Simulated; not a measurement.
Bi, 83 electrons, occupied as [Hg] 6p3. Method: Dirac Kohn-Sham, LDA (Slater exchange, Perdew-Wang correlation), spin-unpolarised, spherical densities, finite nucleus; open shells fill j = l - 1/2 first; Fermi nuclear charge, rms radius 5.5211 fm; computed with a radial shooting solver on a logarithmic mesh with Libxc functionals.

Normalised radial functions P(r) = r R(r) (large component), r in bohr:

r            5p1/2    5d3/2
0.0007172   0.0094   0.0000
0.001004    0.0131   0.0000
0.001416    0.0185   0.0001
0.001981    0.0264   0.0001
0.002772    0.0382   0.0003
0.00391     0.0565   0.0007
0.005471    0.0834   0.0016
0.007656    0.1226   0.0035
0.01071     0.1769   0.0080
0.01511     0.2462   0.0181
0.02115     0.3137   0.0390
0.02959     0.3451   0.0798
0.04174     0.2766   0.1525
0.05841     0.0552   0.2531
0.08174    -0.2772   0.3457
0.1144     -0.4840   0.3348
0.1613     -0.2298   0.1027
0.2258      0.4073  -0.2941
0.3159      0.6905  -0.5275
0.4457      0.0147  -0.2319
0.6236     -0.9742   0.4527
0.8727     -1.2389   0.9675
1.221      -0.7534   0.9534
1.723      -0.2369   0.5832
2.41       -0.0382   0.2381
3.373      -0.0026   0.0616
4.758      -0.0001   0.0085
6.658      0.0000   0.0005
9.316      0.0000   0.0000
13.04      0.0000   0.0000
18.39      0.0000   0.0000
25.73       0.0000   0.0000

5p1/2: eigenvalue -113.31 eV, 3 radial nodes at r = 0.0620, 0.184, 0.448 bohr, <r> = 0.884 bohr, 90 % of the charge inside 1.27 bohr. 5d3/2: eigenvalue -28.110 eV, 2 radial nodes at r = 0.177, 0.504 bohr, <r> = 1.21 bohr, 90 % of the charge inside 1.83 bohr.

The run behind this needed 0.26 s of wall time on one thread (processor not recorded).
